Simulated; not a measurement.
Reactions of C2H6BN (`C=NBC`).

Gas-phase electronic energies from the program, PBE0-D4/def2-TZVP geometries. CCSD(T)/CBS adds triple-zeta CCSD(T) − MP2 to the extrapolated MP2 energy (def2 sets, frozen cores). This one scheme is used for every species. Functionals use def2-TZVPP. Elements past krypton have def2 core potentials. For I, Se outer-core shells are correlated without core-valence functions, which leaves a few kJ/mol of doubt a bond. Scalar relativity is left out up to krypton. One conformer a species, not always the lowest. Close contacts that the SMILES don't draw, and that count in the energies: H···Al 1.95 Å in `CB[NH][AlH2]`; S···B 2.13 Å in `CB[SiH](O)S`.

```tsv
reaction	CCSD(T)/CBS(def2) (kJ/mol)
`C=NBC` → `B1CCN1`	-1
`C=NBC` → `BNC=C`	-7
`C=NBC` + `[NH2][AlH2]` → `CB[NH][AlH2]` + `C=N`	-9
`C=NBC` + HI → `C=NBI` + CH₄	?
`C=NBC` + H₂Se → `C=NB[SeH]` + CH₄	-65
`C=NBC` → `B/C=N/C`	?
`C=NBC` + `C[SiH3]` → `C=NBC[SiH3]` + CH₄	?
`C=NBC` + `CC(=O)O` → `CBOC(C)=O` + `C=N`	-4
`C=NBC` + `O=C[SiH](O)S` → `CB[SiH](O)S` + `C=NC=O`	123
`C=NBC` + `CCO[SiH2]Cl` → `CBOCC` + `C=N[SiH2]Cl`	13
```

Question: Fill in the missing values. (Estimate.)

Answer: the program gave: `C=NBC` + HI → `C=NBI` + CH₄: -72.5 kJ/mol; `C=NBC` → `B/C=N/C`: +167.8 kJ/mol; `C=NBC` + `C[SiH3]` → `C=NBC[SiH3]` + CH₄: -13.6 kJ/mol.

Largest T1 diagnostic: 0.016, for `C=NC=O`.

Wall times of runs on species here (2 to 14 atoms): PBE0-D4/def2-TZVPP single point (22 runs), 0.25 to 6 s each; PBE0-D4/def2-TZVP vibrational analysis (20 runs), 1.7 s to 5.1 min each. They ran on 2 to 4 threads of various AMD EPYC, Arm Neoverse and Intel Xeon processors (where recorded). Some hosts were shared, and the program was a development build.
